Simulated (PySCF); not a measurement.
## Finite-field polarisability of Ca⁺ (calcium, charge +1)

[Ar] 4s1, 2S determinant. All numbers are calculated (PySCF 2.14, the spin-free X2C one-electron Hamiltonian (Gaussian nucleus), in x2c-TZVPPall with one added diffuse shell each of s, p, d type (7s6p4d, 45 functions)). Frozen: [Ne]. Energy changes in a uniform field (μhartree):

```
axis  F (au)        HF       MP2      CCSD   CCSD(T)
   x  0.0014   -94.072   -73.131   -77.394   -76.455
   x  0.0028  -376.245  -292.688  -309.636  -305.890
```

Q: Derive α along x at CCSD(T) from the two fields.

A: With ΔE = −αF²/2 − γF⁴/24, α = −(16 ΔE(F) − ΔE(2F))/(6F²) = 78.01 bohr³.

Q: And the mean polarisability at each level?

A: HF 96.00, MP2 74.61, CCSD 78.97, CCSD(T) 78.01 bohr³.
